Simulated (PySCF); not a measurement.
[Th(C7H7)Cl2]− at several levels of theory

Computed with PySCF 2.14.0 (density fitting, no spin-orbit coupling) at the geometry relaxed with r2SCAN:

```xyz
17
[Th(C7H7)Cl2]− (singlet)
Th    0.0007    0.0000   -0.0862
C     1.6432    0.0000    1.9706
C     1.0325    1.2885    1.9106
C    -0.3710    1.6143    1.8806
C    -1.4835    0.7123    1.9519
C    -1.4835   -0.7123    1.9519
C    -0.3710   -1.6143    1.8806
C     1.0325   -1.2885    1.9106
H     2.7333    0.0000    1.8565
H     1.7183    2.1386    1.8243
H    -0.6162    2.6800    1.8210
H    -2.4690    1.1792    1.8431
H    -2.4690   -1.1792    1.8431
H    -0.6162   -2.6800    1.8210
H     1.7183   -2.1386    1.8243
Cl    2.0036    0.0000   -1.9377
Cl   -2.0029    0.0000   -1.9368
```

```json
{"level": "r2SCAN", "basis": "Th Stuttgart RSC 1997 with ECP60, C def2-SVP, H def2-SVP, Cl def2-SVP", "state": "singlet", "HOMO (eV)": "-0.39", "gap (eV)": "2.37", "charge on Th1 (e)": "0.08", "population of f-type functions on Th1 (core shells left out)": "1.05", "dipole about the centre of mass (D)": "0.35", "largest force component (eV/Å)": "0.05"}
{"level": "r2SCAN", "basis": "Th Stuttgart RSC 1997 with ECP60, C def2-TZVP, H def2-TZVP, Cl def2-TZVP", "state": "singlet", "HOMO (eV)": "-0.46", "gap (eV)": "2.34", "charge on Th1 (e)": "1.07", "population of f-type functions on Th1 (core shells left out)": "0.78", "dipole about the centre of mass (D)": "0.42", "largest force component (eV/Å)": "0.32"}
```

Charges are Mulliken's, which hang on the basis. The relaxation used the grid (50, 194), these runs (75, 302) or, all-electron (x2c bases, spin-free X2C Hamiltonian), (99, 590).

Question: Order these levels, in the first row's basis, by the HOMO–LUMO gap they give here, smallest first.
A. PBE0
B. revPBE
C. B3LYP
D. CAM-B3LYP

Answer: B (2.00 eV), C (3.01 eV), A (3.45 eV), D (4.78 eV).

Question: And their other results?

Answer: 
```json
{"level": "B3LYP", "state": "singlet", "HOMO (eV)": "-0.90", "gap (eV)": "3.01", "charge on Th1 (e)": "-0.11", "population of f-type functions on Th1 (core shells left out)": "1.09", "dipole about the centre of mass (D)": "0.49", "largest force component (eV/Å)": "0.36"}
{"level": "revPBE", "state": "singlet", "HOMO (eV)": "-0.18", "gap (eV)": "2.00", "charge on Th1 (e)": "-0.12", "population of f-type functions on Th1 (core shells left out)": "1.14", "dipole about the centre of mass (D)": "0.40", "largest force component (eV/Å)": "0.24"}
{"level": "PBE0", "state": "singlet", "HOMO (eV)": "-1.13", "gap (eV)": "3.45", "charge on Th1 (e)": "0.06", "population of f-type functions on Th1 (core shells left out)": "1.00", "dipole about the centre of mass (D)": "0.58", "largest force component (eV/Å)": "0.34"}
{"level": "CAM-B3LYP", "state": "singlet", "HOMO (eV)": "-2.14", "gap (eV)": "4.78", "charge on Th1 (e)": "-0.14", "population of f-type functions on Th1 (core shells left out)": "1.09", "dipole about the centre of mass (D)": "0.49", "largest force component (eV/Å)": "0.14"}
```

In the first row's basis the gap widens with exact exchange: 2.0 to 2.4 eV for revPBE, r2SCAN (none); 3.0 to 3.5 eV for B3LYP, PBE0 (a fixed share); 4.8 eV for CAM-B3LYP (rising or full at long range).

No frequency check is given that shows the relaxed geometry to be a minimum.

Time and hardware: 6 timed runs behind this (inputs of 17 atoms) took 48 s to 3.5 min of wall time each (median 62 s), on 4 threads of Arm Neoverse N1. The hosts were shared with other jobs.
